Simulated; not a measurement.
Reactions of B₂H₄O, SMILES `BBO`.

Isolated molecules relaxed with PBE0-D4/def2-TZVP; ΔE leaves out vibrations. CCSD(T)/CBS is the MP2 limit (def2-TZVPP, def2-QZVPP) plus CCSD(T) − MP2 in def2-TZVPP, frozen cores. This one scheme is used for every species, atoms too. Functionals use def2-TZVPP. Open shells (•) are unrestricted, without spin–orbit coupling. Spin–orbit coupling would lower the free atoms: a little for B, O. Each species was taken in one conformer, which may not be the lowest.

```json
{"reaction": "`BBO` + NH₃ → `NBO` + BH₃", "CCSD(T)/CBS(def2) (eV)": "-1.40"}
{"reaction": "`BBO` → `[BH2]`• + `[BH]O`•", "CCSD(T)/CBS(def2) (eV)": "4.45"}
{"reaction": "`BBO` → 2 B• + 4 H• + O•", "CCSD(T)/CBS(def2) (eV)": "25.88"}
{"reaction": "`BBO` + `C[SiH](O)F` → `BBO[SiH](C)F` + H₂O", "CCSD(T)/CBS(def2) (eV)": "?"}
{"reaction": "`BBO` + NH₃ → `BBN` + H₂O", "CCSD(T)/CBS(def2) (eV)": "-0.04"}
{"reaction": "`BBO` + `BC=C` → `BC(=C)BO` + BH₃", "CCSD(T)/CBS(def2) (eV)": "?"}
{"reaction": "`BBO` + `[SiH3]S` → `BS[SiH3]` + `BO`", "CCSD(T)/CBS(def2) (eV)": "?"}
{"reaction": "`BBO` + `C=C(N)S` → `C=C(N)SBO` + BH₃", "CCSD(T)/CBS(def2) (eV)": "-1.19"}
{"reaction": "`BBO` + `CS[SiH3]` → `OBCS[SiH3]` + BH₃", "CCSD(T)/CBS(def2) (eV)": "-0.28"}
{"reaction": "`BBO` + `N[SiH3]` → `BN[SiH3]` + `BO`", "CCSD(T)/CBS(def2) (eV)": "-1.72"}
```

Question: Fill in the missing values. (Estimate.)

Answer: the program gave: `BBO` + `C[SiH](O)F` → `BBO[SiH](C)F` + H₂O: +0.02 eV; `BBO` + `BC=C` → `BC(=C)BO` + BH₃: -0.42 eV; `BBO` + `[SiH3]S` → `BS[SiH3]` + `BO`: -1.23 eV.

Largest T1 diagnostic: 0.016, for `[BH]O`•.

Wall-clock times of runs on species here (3 to 13 atoms): PBE0-D4/def2-TZVPP single point (21 runs), 0.2 to 4.9 s each; PBE0-D4/def2-TZVP relaxation (21 runs), 0.8 to 53 s each; CCSD(T)/def2-TZVPP single point (21 runs), 0.3 s to 18 min each; PBE0-D4/def2-TZVP vibrational analysis (20 runs), 0.8 s to 5.4 min each. They ran on 2 to 4 threads of various AMD EPYC, Arm Neoverse and Intel Xeon processors (where recorded). Some hosts were shared, and the program was a development build.
